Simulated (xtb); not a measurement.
Relaxation of Ge2H10Si2 (drawn as [SiH3][GeH2][SiH2][GeH3]). Method: GFN2-xTB (xtb).

```bash
xtb start.xyz --gfn 2 --chrg 0 --uhf 0 --ohess vtight --cycles 600 --iterations 500
```

```xyz
14

Ge    -0.275921     0.218119     1.100781
Si     0.275550    -0.237431    -1.097060
Ge     0.498576     1.753515    -2.251374
Si    -0.497484    -1.775919     2.249835
H     -1.615216     0.996743     1.145354
H      0.845426     1.070301     1.747557
H      1.545748    -0.976816    -1.139243
H     -0.787886    -1.046553    -1.710337
H      0.868491     1.456622    -3.726986
H     -0.841860     2.529790    -2.195646
H      1.615818     2.603254    -1.594202
H     -0.848523    -1.498129     3.650291
H     -1.557009    -2.581691     1.625241
H      0.774264    -2.511944     2.195789
```

Output:

```
   -------------------------------------------------
          |                Calculation Setup                |
           -------------------------------------------------

          program call               : xtb start.xyz --gfn 2 --chrg 0 --uhf 0 --ohess vtight --cycles 600 --iterations 500
          coordinate file            : start.xyz


           -------------------------------------------------
          |                 G F N 2 - x T B                 |
           -------------------------------------------------

        Reference                      10.1021/acs.jctc.8b01176
      * Hamiltonian:
        H0-scaling (s, p, d)           1.850000    2.230000    2.230000
        zeta-weighting                 0.500000
      * Dispersion:
        s8                             2.700000
        a1                             0.520000
        a2                             5.000000
        s9                             5.000000
      * Repulsion:
        kExp                           1.500000    1.000000
        rExp                           1.000000
      * Coulomb:
        alpha                          2.000000
        third order                    shell-resolved
        anisotropic                    true
        a3                             3.000000
        a5                             4.000000
        cn-shift                       1.200000
        cn-exp                         4.000000
        max-rad                        5.000000


          ...................................................
          :                      SETUP                      :
          :.................................................:
          :  # basis functions                  50          :
          :  # atomic orbitals                  46          :
          :  # shells                           22          :
          :  # electrons                        26          :
          :  max. iterations                   500          :
          :  Hamiltonian                  GFN2-xTB          :
          :  restarted?                      false          :
          :  GBSA solvation                  false          :
          :  PC potential                    false          :
          :  electronic temp.          300.0000000     K    :
          :  accuracy                    1.0000000          :
          :  -> integral cutoff          0.2500000E+02      :
          :  -> integral neglect         0.1000000E-07      :
          :  -> SCF convergence          0.1000000E-05 Eh   :
          :  -> wf. convergence          0.1000000E-03 e    :
          :  Broyden damping             0.4000000          :
          :  net charge                          0          :
          :  unpaired electrons                  0          :
          ...................................................

 iter      E             dE          RMSdq      gap      omega  full diag
   1    -12.1879210 -0.121879E+02  0.739E+00    4.96       0.0  T
   2    -12.2647807 -0.768597E-01  0.846E+00    3.64       1.0  T
   3    -12.4778955 -0.213115E+00  0.296E+00    4.28       1.0  T
   4    -12.4692792  0.861630E-02  0.241E+00    4.19       1.0  T
   5    -12.4752943 -0.601507E-02  0.102E+00    4.19       1.0  T
   6    -12.4788919 -0.359767E-02  0.549E-01    4.28       1.0  T
   7    -12.4793774 -0.485489E-03  0.153E-01    4.26       1.0  T
   8    -12.4794213 -0.438913E-04  0.796E-02    4.25       1.0  T
   9    -12.4794276 -0.629326E-05  0.547E-02    4.24       1.0  T
  10    -12.4794307 -0.312178E-05  0.205E-02    4.24       1.3  T
  11    -12.4794312 -0.422457E-06  0.768E-03    4.24       3.5  T
  12    -12.4794313 -0.898735E-07  0.513E-03    4.24       5.2  T
  13    -12.4794313 -0.489950E-07  0.163E-03    4.24      16.4  T
  14    -12.4794313 -0.227844E-08  0.390E-04    4.24      68.4  T
  15    -12.4794313 -0.218796E-09  0.164E-04    4.24     163.3  T

   *** convergence criteria satisfied after 15 iterations ***

         #    Occupation            Energy/Eh            Energy/eV
      -------------------------------------------------------------
         1        2.0000           -0.7291681             -19.8417
       ...           ...                  ...                  ...
         7        2.0000           -0.4367468             -11.8845
         8        2.0000           -0.4359133             -11.8618
         9        2.0000           -0.4329946             -11.7824
        10        2.0000           -0.4311852             -11.7331
        11        2.0000           -0.3997092             -10.8766
        12        2.0000           -0.3944992             -10.7349
        13        2.0000           -0.3601136              -9.7992 (HOMO)
        14                         -0.2042669              -5.5584 (LUMO)
        15                         -0.2033054              -5.5322
        16                         -0.1942902              -5.2869
        17                         -0.1914328              -5.2092
[...]
   center of mass at/Å    :        0.0492028       0.3846164      -0.2480604
  moments of inertia/u·Å² :        0.7815234E+02   0.1075675E+04   0.1131747E+04
rotational constants/cm⁻¹ :        0.2157022E+00   0.1567168E-01   0.1489523E-01

 * 13 selected distances

     #   Z          #   Z                                           value/Å
     1  32 Ge       2  14 Si                                      2.3506615 (max)
     2  14 Si       3  32 Ge                                      2.3367970
     1  32 Ge       4  14 Si                                      2.3424967
     1  32 Ge       5   1 H                                       1.5171918
     1  32 Ge       6   1 H                                       1.5171918
     2  14 Si       7   1 H                                       1.4688230
     2  14 Si       8   1 H                                       1.4688230
     3  32 Ge       9   1 H                                       1.5020967
     3  32 Ge      10   1 H                                       1.5002405
     3  32 Ge      11   1 H                                       1.5002400
     4  14 Si      12   1 H                                       1.4625074 (min)
     4  14 Si      13   1 H                                       1.4643818
     4  14 Si      14   1 H                                       1.4643818

 * 3 distinct bonds (by element types)

   Z      Z             #   av. dist./Å        max./Å        min./Å
   1 H   14 Si          5     1.4657834     1.4688230     1.4625074
   1 H   32 Ge          5     1.5073922     1.5171918     1.5002400
  14 Si  32 Ge          3     2.3433184     2.3506615     2.3367970

           -------------------------------------------------
          |               Frequency Printout                |
           -------------------------------------------------
 projected vibrational frequencies (cm⁻¹)
eigval :       -0.00    -0.00    -0.00     0.00     0.00     0.00
eigval :      -18.49    24.77    35.37    47.15    82.75   241.46
eigval :      294.40   308.44   366.27   379.24   392.26   420.26
eigval :      444.37   459.23   570.83   579.15   633.66   683.13
eigval :      780.07   788.53   794.99   797.06   830.34   890.53
eigval :      890.57   902.46  1840.93  1904.49  1927.92  2016.66
eigval :     2024.29  2190.97  2192.78  2240.00  2243.31  2256.67
 reduced masses (amu)
   1: 51.17   2: 61.01   3: 52.19   4: 60.75   5: 54.76   6: 24.46   7: 26.24   8:  4.37
   9:  9.95  10: 43.62  11: 51.04  12:  4.75  13: 35.49  14:  3.55  15: 39.36  16: 10.00
  17:  6.15  18: 34.38  19:  5.70  20:  6.26  21:  4.11  22:  2.67  23:  1.65  24:  4.53
  25:  2.83  26:  2.59  27:  2.03  28:  1.74  29:  3.25  30:  1.62  31:  1.59  32:  2.01
Molecule has the following symmetry elements: (sigma)
It seems to be the Cs point group
  33:  1.75  34:  2.02  35:  1.47  36:  2.06  37:  2.07  38:  1.65  39:  2.11  40:  1.49
  41:  2.13  42:  1.97
 IR intensities (km·mol⁻¹)
   1:  0.15   2:  0.01   3:  0.02   4:  0.04   5:  0.02   6:  0.50   7:  0.16   8:  0.02
   9:  0.03  10:  0.96  11:  0.05  12: 27.96  13:  4.66  14: 21.49  15:  0.14  16: 51.24
  17: 16.77  18:  1.61  19: 38.29  20:  9.43  21:******  22:  5.25  23:  0.08  24: 95.85
  25:830.96  26: 46.47  27:406.10  28:116.47  29:196.20  30:113.08  31:111.68  32:216.53
  33:315.05  34:445.71  35:272.31  36:521.70  37:468.91  38:183.73  39:374.49  40:177.37
  41:481.31  42:350.30
 Raman intensities (Ä⁴*amu⁻¹)
   1:  0.00   2:  0.00   3:  0.00   4:  0.00   5:  0.00   6:  0.00   7:  0.00   8:  0.00
   9:  0.00  10:  0.00  11:  0.00  12:  0.00  13:  0.00  14:  0.00  15:  0.00  16:  0.00
  17:  0.00  18:  0.00  19:  0.00  20:  0.00  21:  0.00  22:  0.00  23:  0.00  24:  0.00
  25:  0.00  26:  0.00  27:  0.00  28:  0.00  29:  0.00  30:  0.00  31:  0.00  32:  0.00
  33:  0.00  34:  0.00  35:  0.00  36:  0.00  37:  0.00  38:  0.00  39:  0.00  40:  0.00
  41:  0.00  42:  0.00
 output can be read by thermo (or use thermo option).
 writing <g98.out> molden fake output.
 recommended (thermochemical) frequency scaling factor: 1.0
           -------------------------------------------------
          |             Thermodynamic Functions             |
           -------------------------------------------------

cs  symmetry found (for desy threshold:  0.10E+00) used in thermo
 inverting freq            1   18.491256811335202

          ...................................................
          :                      SETUP                      :
          :.................................................:
          :  # frequencies                          36      :
          :  # imaginary freq.                       0      :
          :  linear?                             false      :
          :  only rotor calc.                    false      :
          :  symmetry                               cs      :
          :  rotational number                       1      :
          :  scaling factor                  1.0000000      :
          :  rotor cutoff                   50.0000000 cm⁻¹ :
          :  imag. cutoff                  -20.0000000 cm⁻¹ :
          :.................................................:

    mode    ω/cm⁻¹     T·S(HO)/kcal·mol⁻¹    T·S(FR)/kcal·mol⁻¹   T·S(vib)
   ------------------------------------------------------------------------
       1     18.49    -2.02442 (  1.84%)    -1.35088 ( 98.16%)    -1.36324
       2     24.77    -1.85126 (  5.69%)    -1.26431 ( 94.31%)    -1.29768
       3     35.37    -1.64071 ( 20.02%)    -1.15893 ( 79.98%)    -1.25540
       4     47.15    -1.47092 ( 44.16%)    -1.07380 ( 55.84%)    -1.24916
       5     82.75    -1.14031 ( 88.24%)    -0.90723 ( 11.76%)    -1.11289
       6    241.46    -0.53431 ( 99.82%)    -0.59003 (  0.18%)    -0.53441
       7    294.40    -0.43188 ( 99.92%)    -0.53131 (  0.08%)    -0.43196
   ------------------------------------------------------------------------

   temp. (K)  partition function   enthalpy   heat capacity  entropy
                                   cal/mol     cal/K/mol   cal/K/mol   J/K/mol
 298.15  VIB  0.871E+05             5386.602     29.217     34.471
         ROT  0.745E+06              888.752      2.981     29.851
         INT  0.649E+11             6275.355     32.198     64.322
         TR   0.298E+28             1481.254      4.968     41.932
         TOT                        7756.6086    37.1664   106.2540   444.5666

       T/K    H(0)-H(T)+PV         H(T)/Eh          T*S/Eh         G(T)/Eh
   ------------------------------------------------------------------------
    298.15    0.123609E-01    0.886654E-01    0.504847E-01    0.381807E-01
   ------------------------------------------------------------------------

         :::::::::::::::::::::::::::::::::::::::::::::::::::::
         ::                  THERMODYNAMIC                  ::
         :::::::::::::::::::::::::::::::::::::::::::::::::::::
         :: total free energy         -12.368380677951 Eh   ::
         ::.................................................::
         :: total energy              -12.406561404681 Eh   ::
         :: zero point energy           0.076304468103 Eh   ::
         :: G(RRHO) w/o ZPVE           -0.038123741372 Eh   ::
         :: G(RRHO) contrib.            0.038180726731 Eh   ::
         :::::::::::::::::::::::::::::::::::::::::::::::::::::
imag cut-off (cm-1) :    5.00
 found            1  significant imaginary frequency
 writing imag mode distorted coords to xtbhess.xyz
 for further optimization.

optimized geometry written to: xtbopt.xyz


           -------------------------------------------------
          | TOTAL ENERGY              -12.406561404681 Eh   |
          | TOTAL ENTHALPY            -12.317895994001 Eh   |
          | TOTAL FREE ENERGY         -12.368380677951 Eh   |
          | GRADIENT NORM               0.000732868805 Eh/α |
          | HOMO-LUMO GAP               4.142683652072 eV   |
           -------------------------------------------------
```

xtb reports convergence, but the final gradient norm is 0.00073 Eh/bohr, above the vtight target though within xtb's default one. The structure kept the Cs symmetry of the start and has one small imaginary mode (18i cm⁻¹, taken as real in the thermochemistry), so it is not confirmed as a minimum.
